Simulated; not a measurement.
The numbers below are computed, except where a source is named.
Species: Lr+. Configuration: [Rn] 5f14 7s1.5 6f0.5 (fractional occupations, a model configuration). Level of theory: scalar-relativistic Kohn-Sham, LDA (Slater exchange, Perdew-Wang correlation), spin-unpolarised, spherical densities, finite nucleus; Fermi nuclear charge, rms radius 5.95 fm (estimated from 0.836 A^(1/3) + 0.57 fm) (a radial shooting solver on a logarithmic mesh with Libxc functionals).

Normalised radial functions P(r) = r R(r), r in bohr:

r              6s       7s       6f
0.003358   0.1571   0.0538   0.0000
0.004775   0.1542   0.0528   0.0000
0.00679    0.1272   0.0435   0.0000
0.009655   0.0656   0.0224   0.0000
0.01373   -0.0335  -0.0115   0.0000
0.01952   -0.1508  -0.0517   0.0001
0.02776   -0.2272  -0.0778   0.0004
0.03915   -0.1757  -0.0601   0.0010
0.05567    0.0479   0.0166   0.0028
0.07916    0.2936   0.1006   0.0067
0.1126     0.2197   0.0746   0.0132
0.16      -0.2374  -0.0822   0.0200
0.2276    -0.4077  -0.1378   0.0196
0.3236     0.2049   0.0752   0.0046
0.4601     0.6162   0.2036  -0.0204
0.649     -0.1191  -0.0706  -0.0366
0.9229    -1.0260  -0.3285  -0.0316
1.312     -0.9756  -0.0850  -0.0083
1.866     -0.4270   0.4197   0.0274
2.653     -0.0900   0.6694   0.0801
3.772     -0.0078   0.5045   0.1583
5.364     -0.0002   0.1988   0.2550
7.627     0.0000   0.0371   0.3379
10.76     0.0000   0.0028   0.3201
15.3      0.0000   0.0001   0.1628
21.75     0.0000   0.0000   0.0330
30.93      0.0000   0.0000   0.0021

6s: eigenvalue -81.628 eV, 5 radial nodes at r = 0.0123, 0.0524, 0.135, 0.295, 0.625 bohr, <r> = 1.17 bohr, 90 % of the charge inside 1.67 bohr. 7s: eigenvalue -13.572 eV, 6 radial nodes at r = 0.0123, 0.0523, 0.135, 0.293, 0.609, 1.40 bohr, <r> = 3.07 bohr, 90 % of the charge inside 4.42 bohr. 6f: eigenvalue -2.079 eV, 2 radial nodes at r = 0.347, 1.44 bohr, <r> = 9.60 bohr, 90 % of the charge inside 14.0 bohr.

Cost: the run behind this took 0.21 s on one thread (processor not recorded).
